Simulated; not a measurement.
Values are calculated unless marked as measured or tabulated.
In2+, configuration [Kr] 4d10 5s1.

Code: a radial shooting solver on a logarithmic mesh with Libxc functionals. Model: scalar-relativistic Kohn-Sham, LDA (Slater exchange, VWN5 correlation), spin-polarised, spherical densities, finite nucleus; open shells are filled with parallel spins first (spin-orbit coupling, left out, can overturn this in heavy ions); Fermi nuclear charge, rms radius 4.6156 fm.

Energy parts (hartree):
part                        energy
total                  -5875.40723
kinetic                 6122.04606
electron-nucleus      -14180.11374
Hartree                 2336.47888
exchange-correlation    -153.81843

Orbitals (lengths in bohr, moments of r in powers of bohr; <r^-3> diverges for s and p1/2):
orbital	occ.	eigenvalue (hartree)	<r^-3>
1s up	1	-1019.348	-
1s down	1	-1019.346	-
2s up	1	-153.2281	-
2s down	1	-153.2275	-
2p up	3	-137.6915	4369
2p down	3	-137.6908	4369
3s up	1	-29.59860	-
3s down	1	-29.59740	-
3p up	3	-24.50928	799.6
3p down	3	-24.50807	799.6
3d up	5	-16.58093	109.9
3d down	5	-16.57989	109.9
4s up	1	-5.05964	-
4s down	1	-5.05724	-
4p up	3	-3.53835	141.5
4p down	3	-3.53498	141.8
4d up	5	-1.35480	12.54
4d down	5	-1.34541	12.68
4f up	0	-0.15295	0.01589
4f down	0	-0.14658	0.01185
5s up	1	-0.90205	-
5s down	0	-0.86582	-
5p up	0	-0.62178	13.17
5p down	0	-0.58708	12.84
5d up	0	-0.29786	0.8938
5d down	0	-0.28060	0.7433
6s up	0	-0.31021	-
6s down	0	-0.30256	-

The highest occupied level is 5s up at -24.546 eV. The electron density at the nucleus is 1.788e+05 e/bohr^3 (large components only). Summed over all electrons, <r^2> = 32.25 bohr^2, which gives a Langevin (diamagnetic) susceptibility term of -25.5 x 10^-6 cm^3/mol. Spin moment in Bohr magnetons: 1.

The run behind this took 4.6 s of wall time on one thread (processor not recorded).
